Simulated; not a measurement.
Start from `N#[C][GeH3]` and change one atom or group to get `N#[C][GeH2][SH]`.

PBE0-D4/def2-TZVP geometries, multiplicity 1. Each molecule was computed in one conformer, which needn't be the lowest.

Scalar relativity is left out up to krypton.

```tsv
property	`N#[C][GeH3]`
HOMO energy (ωB97M-V/def2-TZVPP) / eV	-11.99
LUMO energy (B3LYP/def2-TZVPP) / eV	-0.50
HOMO–LUMO gap (PBE/def2-TZVPP) / eV	7.14
HOMO energy (PBE/def2-TZVPP) / eV	-8.38
LUMO energy (PBE/def2-TZVPP) / eV	-1.24
HOMO–LUMO gap (PBE0/def2-TZVPP) / eV	9.46
```

Problem. What does the change do to each property? (Estimate.)

Solution. The calculation gave: 
```
                             property  `N#[C][GeH2][SH]`  shift
HOMO energy (ωB97M-V/def2-TZVPP) / eV             -10.28   1.71
  LUMO energy (B3LYP/def2-TZVPP) / eV              -1.27  -0.77
  HOMO–LUMO gap (PBE/def2-TZVPP) / eV               4.84  -2.30
    HOMO energy (PBE/def2-TZVPP) / eV              -6.80   1.58
    LUMO energy (PBE/def2-TZVPP) / eV              -1.95  -0.71
 HOMO–LUMO gap (PBE0/def2-TZVPP) / eV               7.03  -2.43
```

With PBE0 the HOMO rises by 1.64 eV and the LUMO falls by 0.78 eV, so the gap narrows by about 2.42 eV. PBE moves the HOMO by 1.58 eV and ωB97M-V by 1.71 eV. The zero-point energy changes by 5.8 kJ/mol with +3 modes.

B3LYP here is the variant with VWN-RPA as its local correlation; programs differ in this.

Positive LUMOs are unbound, so they and the gaps depend on the basis.

Wall-clock times of runs on species here (6 to 7 atoms): PBE0-D4/def2-TZVPP single point (2 runs), 1 to 1.9 s each; B97M-V/def2-TZVPP single point (2 runs), 3.3 to 4.2 s each; PBE0-D4/def2-TZVP relaxation (2 runs), 7.5 to 15 s each; PBE0-D4/def2-TZVP vibrational analysis (2 runs), 28 to 61 s each. They ran on 2 to 4 threads of Arm Neoverse V1 or Intel Xeon 6975P-C. The hosts were shared, so the times are rough. The program was a development build.
